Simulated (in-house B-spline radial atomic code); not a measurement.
Ionisation energies along the 84-electron series, configuration [Xe] 4f14 5d10 5f4 6s2, as differences of self-consistent energies. Dirac energy differences include first-order Breit, QED and recoil terms. NIST's values go from ground level to ground level; the uncertainty of those that are theory runs from under 0.1 % in few-electron ions to several per cent in heavy many-electron ones. Computed with an all-electron radial atomic-structure program (B-spline basis): Dirac-Hartree-Fock, average of the configuration, finite nuclei.

For ions that NIST doesn't list, the configuration is carried over from the isoelectronic series.

```
  ion     configuration after  ionisation energy (eV)  IE/(q+1)² (eV)  Breit and QED recoil part (eV)  tabulated value (eV)    tabulated kind  computed minus tabulated (eV)
Es15+  [Xe] 4f14 5d10 5f3 6s2                   275.0          1.0742                         0.13545                   294  tabulated theory                          -19.0
Fm16+  [Xe] 4f14 5d10 5f3 6s2                   305.5          1.0571                         0.13826                   326  tabulated theory                          -20.5
Md17+  [Xe] 4f14 5d10 5f3 6s2                   337.2          1.0408                         0.14014                   360  tabulated theory                          -22.8
No18+  [Xe] 4f14 5d10 5f3 6s2                   370.2          1.0254                         0.14108                   394  tabulated theory                          -23.8
Lr19+  [Xe] 4f14 5d10 5f3 6s2                   404.3          1.0108                         0.14106                   431  tabulated theory                          -26.7
Rf20+  [Xe] 4f14 5d10 5f3 6s2                   439.7         0.99694                          0.1401                     -                 -                              -
Db21+  [Xe] 4f14 5d10 5f3 6s2                   476.2         0.98384                         0.13817                     -                 -                              -
```

Where a p, d or f electron is removed, the computed value is a mean over both j, so it misses the tabulated one by a part of the spin-orbit splitting; averaging over terms and missing correlation add to the gap, relatively most at low charge.

Cost: 14 timed runs behind this took 0.63 to 2.2 s of wall time each (median 1.5 s), on one thread (processor not recorded).
